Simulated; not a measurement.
Species: the lawrencium ion Lr4+. Configuration: [Hg] 5f14 6p(up 2.5, down 2.5) (fractional occupations, a model configuration). Calculated with a radial shooting solver on a logarithmic mesh with Libxc functionals: scalar-relativistic Kohn-Sham, LDA (Slater exchange, Perdew-Wang correlation), spin-polarised, spherical densities, finite nucleus; Fermi nuclear charge, rms radius 5.95 fm (estimated from 0.836 A^(1/3) + 0.57 fm). Some entries of the table are withheld. Estimate them.

orbital,occ.,eigenvalue (eV),<r^2> (bohr^2),<r> (bohr)
1s,2,-153679.7,0.0001871,0.01143
2s,2,-30104.77,0.002751,0.04793
2p,6,-23866.79,0.002642,0.04634
3s,2,-7894.726,0.01770,0.1242
3p,6,-6205.877,0.02001,0.1312
3d,10,-4988.974,0.01686,0.1202
4s,2,-2166.879,0.07986,0.2660
4p,6,-1617.932,0.09671,0.2919
4d,10,-1154.453,0.1043,0.3014
4f,14,-694.4963,0.09727,0.2898
5s,2,-538.9539,(1),0.5350
5p,6,-360.5722,0.4181,0.6102
5d,10,-199.3363,0.5595,0.7019
6s,2,-111.9106,1.510,1.163
6p,5,-69.8738,2.367,1.454
5f,14,-52.8989,(2),0.9669

Answer. 
(1) 5s <r^2> (bohr^2): 0.3200
(2) 5f <r^2> (bohr^2): 1.120

Timing: the run behind this needed 0.33 s of wall time on one thread (processor not recorded).
